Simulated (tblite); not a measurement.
All values are computed: GFN2-xTB (tblite) harmonic vibrations without scaling, gas phase. This tight-binding method is rough: wavenumbers can miss measured ones by several per cent, in bad cases by 10 to 20. One conformer each. Thermal functions are those of the rigid rotor and harmonic oscillator, without mixing of conformers.

Question: Order these by their heat capacity Cp at 500 K, highest first (J/(mol K)).
A. `CCC1=C(F)C(=O)C=CC1=O`
B. `CCOc1oc(Cl)nc1F`
C. `COc1c(C)c[p-]c1C`
D. `[P+](C)(C)(CO)CCC`
E. `C=C[C@@H]1NC[C@@H]1CC`
F. `C#CC(C)(C)S(=O)(=O)[O-]`

Answer: D (287.6), A (240.7), C (238.5), E (236.2), F (223.7), B (210.0).

```
                 SMILES  atoms  mass (u)  symmetry number  modes under 300 cm⁻¹  ZPE (kJ/mol)  S translation (J/(mol K))  S rotation  S vibration      S     Cp
        CCC[P+](C)(C)CO     24    135.09                1                    13         544.0                      180.8       129.5        274.2  584.5  287.6
  CCC1=C(F)C(=O)C=CC1=O     18    154.04                1                     8         340.7                      182.4       132.2        215.3  529.9  240.7
       COc1c(C)c[p-]c1C     19    141.05                1                     9         390.9                      181.3       129.5        217.5  528.3  238.5
  C=C[C@@H]1NC[C@@H]1CC     21    111.10                1                     6         487.5                      178.3       126.1        183.5  488.0  236.2
C#CC(C)(C)S(=O)(=O)[O-]     16    147.01                1                     8         295.1                      181.8       127.5        205.6  514.9  223.7
        CCOc1oc(Cl)nc1F     15    165.00                1                     7         259.9                      183.3       134.0        189.1  506.3  210.0
```

Entropies and Cp are for 500 K and 1 bar.

Cost: 5 of the runs behind this (GFN2-xTB harmonic vibrations; inputs of 16 to 24 atoms) took 0.58 to 1.1 s of wall time each (median 0.8 s), on one thread of various Arm Neoverse and Intel Xeon processors. The hosts were shared with other jobs.
